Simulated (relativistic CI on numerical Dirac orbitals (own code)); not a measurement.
**One change at a time: Lr I**

Base calculation: Dirac-Coulomb-Breit CI, separate exchange-only KLI orbitals for each configuration, a model potential for QED, valence Slater integrals scaled by 0.85, P86 correlation energy added to each configuration.

Configurations in the expansion (outside the closed core [Rn] 5f14): 7s²7p, 7s²6d, 7s²7d, 7s²8s, 7s6d², 7s7p², 7s²9s, 7s²8p, 7s²9p, 7s²8d, 7s7p6d, 7s²7f, 7s²5g, 7s²9d, 7s²8f, 7p6d², 6d³, 6d²7d, 6d²8s, 6d²9s, 6d²8p. Double excitations out of closed p, d and f shells are left out; levels of such configurations are missing from the list, as are those of other unlisted configurations, and high levels can miss mixing partners.

Variants: (1) Slater integrals left unscaled; (2) valence Slater integrals scaled by 0.75; (3) one mean potential for all configurations. Shifts of the energy above 7s²7p ²P°1/2, in cm⁻¹, for the lowest level and the first level of each name with at least 55 % of one term (blank where a level changes its place among those of its configuration and J or its character, or is not in the variant):

```tsv
Level	Base	Δ(1)	Δ(2)	Δ(3)
7s²7p ²P°1/2	0.0	0.0	0.0	0.0
7s²6d ²D3/2	4801.4	+501.5	-313.9	-627.4
7s²6d ²D5/2	6913.9	+495.8	-308.1	-1223.9
7s²7p ²P°3/2	8476.1	+261.8	-160.5	+123.9
7s7p6d ⁴F°3/2	19293.3	-641.8	+496.9	-665.7
7s7p6d ⁴F°5/2	21577.7	-417.3	+342.6	-647.9
7s²8s ²S1/2	21907.2	+1755.3	-238.7	+1214.7
7s7p6d ⁴F°7/2	25268.5	-149.8	+169.8	-594.3
7s7p6d ⁴D°1/2	26339.1	+459.4	-246.3	-472.1
7s7p6d ⁴D°3/2	26540.0	+324.5	-173.0	-456.7
7s6d² ⁴F3/2	26946.9	+137.4	-49.1	-774.4
7s6d² ⁴F5/2	27505.3	+165.9	-35.3	-1137.7
7s6d² ⁴F7/2	28427.3	+191.6	-51.5	-1679.9
7s²8p ²P°1/2	28480.9	+855.6	-517.0	+1217.1
```

Correlation outside the listed configurations is missing or only estimated: errors of thousands of cm⁻¹ between configurations and terms are usual at this charge. Rates and lifetimes follow the computed energies and can be off by large factors. The fine structure of a lone outer electron comes out too small, for d and f at times inverted, and misplaced configurations move strength between like terms.

Ionisation energy from the two ground configurations alone: base 5.022 eV. The NIST ASD value (measured) is 4.96 eV.

LS names give the leading component of a level, which can be under half, so a name can repeat, a term be missing and a line seem to break the LS rules.

Run times: 4 timed runs behind this needed 0.99 to 4.6 s of wall time each, on one thread of Intel Xeon Platinum 8375C (Ice Lake). The hosts were shared with other jobs.
